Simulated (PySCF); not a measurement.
Input for PySCF:
```python
from pyscf import gto, scf, mcscf
import numpy

mol = gto.M(
    atom='''
C     0.63247678    1.00549904   -0.40434243
C    -0.64758030    1.06107182   -0.07148220
C    -1.05207362   -0.33036410    0.36090121
C     0.21810207   -1.11111415    0.19911263
C     1.19508834   -0.30933061   -0.25098041
H    -1.32268032    1.89341165   -0.08241413
H    -1.40418739   -0.33547311    1.39418448
H    -1.85338050   -0.72164903   -0.26877166
H     0.28980939   -2.16028924    0.42338536
H     2.21435925   -0.57057233   -0.46563683
''',
    basis='6-31g',
    spin=1,
    verbose=4,
)

mf = scf.ROHF(mol)
mf.kernel()
mc = mcscf.CASSCF(mf, 6, 5)
mc.fix_spin_(ss=0.75)
mc.kernel()
occ = numpy.linalg.eigvalsh(mc.fcisolver.make_rdm1(mc.ci, mc.ncas, mc.nelecas))[::-1]
ss = mc.fcisolver.spin_square(mc.ci, mc.ncas, mc.nelecas)[0]
print('natural occupations', occ.round(4), ' <S^2>', round(ss, 4))
```

### Question
What does this run give for the number of basis functions, natural occupations of the active orbitals, SCF-reference Mulliken (on the basis functions themselves) charges in atom order, nuclear repulsion energy?

### Answer

```yaml
number_of_basis_functions: 55
natural_occupations_of_the_active_orbitals: 1.93, 1.88, 1.00, 0.13, 0.07, 0.00
SCF-reference Mulliken (on the basis functions themselves) charges in atom order: C1 0.05, C2 -0.24, C3 -0.40, C4 -0.18, C5 -0.23, H6 0.20, H7 0.20, H8 0.20, H9 0.20, H10 0.21
nuclear_repulsion_energy: 149.3363 Eh
```

The charges belong to the converged ROHF state and the natural occupations to the converged CASSCF state. Neither is shown to be the lowest. The number of basis functions and the nuclear repulsion energy don't depend on the state.
